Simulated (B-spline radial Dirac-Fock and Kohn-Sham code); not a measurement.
# Rf: photoemission with 12000 eV photons

System: the free rutherfordium atom, 1s2 2s2 2p6 3s2 3p6 3d10 4s2 4p6 4d10 4f14 5s2 5p6 5d10 5f14 6s2 6p6 6d2 7s2 (predicted ground configuration).

Method: Dirac-Hartree-Slater photoionisation with all multipoles and Dirac-Fock thresholds. Computed with a radial finite-basis atomic code. The asymmetry parameter β is from the dipole term alone. Kinetic energies are from the vacuum level. Open shells are spread statistically over j, without multiplet splitting.

The last column is dσ/dΩ = σ/(4π) · [1 − (β/2) P₂(cos θ)] at θ = 0° from the beam of unpolarised light.

```csv
subshell,electrons,binding (eV),kinetic (eV),σ (kb),β,dσ/dΩ (kb/sr)
3s,2,8196.8,3803.2,4.20,1.57,0.0715
3p1/2,2,7735.9,4264.1,6.47,1.49,0.130
3p3/2,4,6035.8,5964.2,13.7,1.57,0.232
3d3/2,4,5333.2,6666.8,11.7,1.31,0.320
3d5/2,6,5020.5,6979.5,?,?,?
4s,2,2274.1,9725.9,1.43,1.65,0.0200
4p1/2,2,2057.3,9942.7,1.96,1.67,0.0254
4p3/2,4,1584.1,10415.9,3.71,1.73,0.0398
4d3/2,4,1247.0,10753.0,2.68,1.44,0.0598
4d5/2,6,1165.0,10835.0,3.29,1.27,0.0954
4f5/2,6,720.0,11280.0,0.595,0.89,0.0263
4f7/2,8,697.4,11302.6,0.698,0.84,0.0323
5s,2,551.2,11448.8,0.426,1.66,0.00574
5p1/2,2,458.2,11541.8,0.543,1.70,0.00656
5p3/2,4,333.8,11666.2,0.976,1.76,0.00937
5d3/2,4,197.0,11803.0,0.602,1.46,0.0130
5d5/2,6,178.5,11821.5,0.729,1.27,0.0212
5f5/2,6,22.98,11977.0,0.0920,0.88,0.00410
5f7/2,8,20.08,11979.9,0.105,0.82,0.00492
6s,2,86.34,11913.7,0.0896,1.66,0.00120
6p1/2,2,55.10,11944.9,0.0983,1.70,0.00117
6p3/2,4,33.79,11966.2,0.149,1.77,0.00138
6d3/2,0.8,4.85,11995.2,0.00773,1.46,0.000166
6d5/2,1.2,4.33,11995.7,0.00822,1.26,0.000240
7s,2,6.98,11993.0,0.00924,1.66,0.000124
```

Question: What are σ and β for 3d5/2?

Answer: σ = 14.4 kb, the largest of all subshells and 21 % of the total, and β = 1.26, which gives dσ/dΩ = 0.425 kb/sr.
